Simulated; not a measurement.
Results of a calculation; reference values are marked as such.
Tb4+, 61 electrons, occupied as [Xe] 4f7.

Level of theory: Dirac Kohn-Sham, PBE, spin-unpolarised, spherical densities, finite nucleus; open shells fill j = l - 1/2 first; Fermi nuclear charge, rms radius 5.06 fm (a radial shooting solver on a logarithmic mesh with Libxc functionals).

Energy parts (eV):
| part | energy |
|---|---|
| total | -318777.26 |
| kinetic | 348606.48 |
| electron-nucleus | -781531.45 |
| Hartree | 121096.97 |
| exchange-correlation | -6949.25 |

Orbitals (lengths in bohr, moments of r in powers of bohr; r(90%) holds 90 % of the orbital's charge):
[
 {"orbital": "1s1/2", "occ.": "2", "eigenvalue (eV)": "-51847.72", "r(90%)": "0.0389"},
 {"orbital": "2s1/2", "occ.": "2", "eigenvalue (eV)": "-8635.223", "r(90%)": "0.142"},
 {"orbital": "2p1/2", "occ.": "2", "eigenvalue (eV)": "-8209.026", "r(90%)": "0.125"},
 {"orbital": "2p3/2", "occ.": "4", "eigenvalue (eV)": "-7462.566", "r(90%)": "0.134"},
 {"orbital": "3s1/2", "occ.": "2", "eigenvalue (eV)": "-1958.387", "r(90%)": "0.351"},
 {"orbital": "3p1/2", "occ.": "2", "eigenvalue (eV)": "-1772.963", "r(90%)": "0.344"},
 {"orbital": "3p3/2", "occ.": "4", "eigenvalue (eV)": "-1618.909", "r(90%)": "0.362"},
 {"orbital": "3d3/2", "occ.": "4", "eigenvalue (eV)": "-1299.264", "r(90%)": "0.334"},
 {"orbital": "3d5/2", "occ.": "6", "eigenvalue (eV)": "-1265.669", "r(90%)": "0.340"},
 {"orbital": "4s1/2", "occ.": "2", "eigenvalue (eV)": "-431.1281", "r(90%)": "0.776"},
 {"orbital": "4p1/2", "occ.": "2", "eigenvalue (eV)": "-358.3494", "r(90%)": "0.801"},
 {"orbital": "4p3/2", "occ.": "4", "eigenvalue (eV)": "-323.7633", "r(90%)": "0.844"},
 {"orbital": "4d3/2", "occ.": "4", "eigenvalue (eV)": "-203.7281", "r(90%)": "0.919"},
 {"orbital": "4d5/2", "occ.": "6", "eigenvalue (eV)": "-197.4264", "r(90%)": "0.934"},
 {"orbital": "4f5/2", "occ.": "6", "eigenvalue (eV)": "-54.5998", "r(90%)": "1.30"},
 {"orbital": "4f7/2", "occ.": "1", "eigenvalue (eV)": "-53.6869", "r(90%)": "1.32"},
 {"orbital": "5s1/2", "occ.": "2", "eigenvalue (eV)": "-92.9686", "r(90%)": "1.82"},
 {"orbital": "5p1/2", "occ.": "2", "eigenvalue (eV)": "-71.9218", "r(90%)": "2.02"},
 {"orbital": "5p3/2", "occ.": "4", "eigenvalue (eV)": "-66.6148", "r(90%)": "2.13"},
 {"orbital": "5d3/2", "occ.": "0", "eigenvalue (eV)": "-37.8910", "r(90%)": "2.84"},
 {"orbital": "5d5/2", "occ.": "0", "eigenvalue (eV)": "-37.2846", "r(90%)": "2.88"},
 {"orbital": "6s1/2", "occ.": "0", "eigenvalue (eV)": "-32.3501", "r(90%)": "3.94"},
 {"orbital": "6p1/2", "occ.": "0", "eigenvalue (eV)": "-26.5103", "r(90%)": "4.43"},
 {"orbital": "6p3/2", "occ.": "0", "eigenvalue (eV)": "-25.3616", "r(90%)": "4.61"}
]

The highest occupied level is 4f7/2 at -53.687 eV. The electron density at the nucleus is 6.868e+05 e/bohr^3. The density falls to 0.001 e/bohr^3 at r = 3.07 bohr. Summed over all electrons, <r^2> = 31.57 bohr^2, which gives a Langevin (diamagnetic) susceptibility term of -25 x 10^-6 cm^3/mol.

Cost: the run behind this took 0.12 s of wall time on one thread (processor not recorded).
